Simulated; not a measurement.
All-electron atom: Cf+ in [Rn] 5f10 7s1.

Method: non-relativistic Kohn-Sham, PBE, spin-polarised, spherical densities, point nucleus; open shells are filled with parallel spins first (spin-orbit coupling, left out, can overturn this in heavy ions); relativity is left out, which matters for an element this heavy; computed with a radial shooting solver on a logarithmic mesh with Libxc functionals.

Energy parts (eV):
part                       energy
total                  -811496.31
kinetic                 811343.00
electron-nucleus      -1925138.44
Hartree                 315448.87
exchange-correlation    -13149.73

Orbitals (lengths in bohr, moments of r in powers of bohr; r(max) is where P^2 peaks):
orbital  occ.  eigenvalue (eV)   r(max)       <r^4>   <1/r>
1s up       1        -114550.7  0.01024   2.540e-07   97.44
1s down     1        -114550.6  0.01024   2.540e-07   97.44
2s up       1        -20125.58  0.05532  0.00003933   23.17
2s down     1        -20125.52  0.05532  0.00003933   23.17
2p up       3        -19514.34  0.04278  0.00002428   23.22
2p down     3        -19514.31  0.04278  0.00002428   23.22
3s up       1        -5177.727   0.1489    0.001240   9.176
3s down     1        -5176.993   0.1489    0.001240   9.176
3p up       3        -4874.455   0.1393    0.001068   9.144
3p down     3        -4873.780   0.1393    0.001068   9.145
3d up       5        -4307.778   0.1083   0.0006724   9.103
3d down     5        -4307.280   0.1083   0.0006723   9.104
4s up       1        -1349.266   0.3221     0.02287   4.209
4s down     1        -1348.993   0.3221     0.02285   4.209
4p up       3        -1206.052   0.3182     0.02319   4.137
4p down     3        -1205.759   0.3182     0.02317   4.137
4d up       5        -938.1620   0.3048     0.02328   3.996
4d down     5        -937.8075   0.3048     0.02325   3.996
4f up       7        -564.4107   0.2552     0.02166   3.783
4f down     7        -563.8470   0.2553     0.02162   3.783
5s up       1        -297.4940   0.6515      0.3792   1.991
5s down     1        -295.1599   0.6508      0.3775   1.994
5p up       3        -239.8179   0.6680      0.4501   1.902
5p down     3        -237.3991   0.6673      0.4482   1.906
5d up       5        -137.7766   0.7082      0.7002   1.704
5d down     5        -135.2074   0.7071      0.6994   1.707
6s up       1         -44.3940    1.403       10.65  0.8277
6s down     1         -42.8139    1.413       11.06  0.8182
6p up       3         -28.7403    1.540       18.62  0.7261
6p down     3         -27.4629    1.554       19.43  0.7161
5f up       7         -19.0372   0.8348       4.116   1.228
5f down     3         -16.5820   0.8339       4.589   1.216
7s up       1          -8.0920    3.730       565.7  0.2937

The highest occupied level is 7s up at -8.092 eV. Virial ratio -V/T = 2.00019. For comparison, the ionisation energy in NIST's Atomic Spectra Database is 12.0 eV (semi-empirical). In exact Kohn-Sham theory the highest level is minus the ionisation energy, but local and semilocal functionals leave it too shallow, through self-interaction and a potential that decays too fast; potentials with the right tail come closer.

Time and hardware: the run behind this needed 0.36 s (wall time) on one thread (processor not recorded).
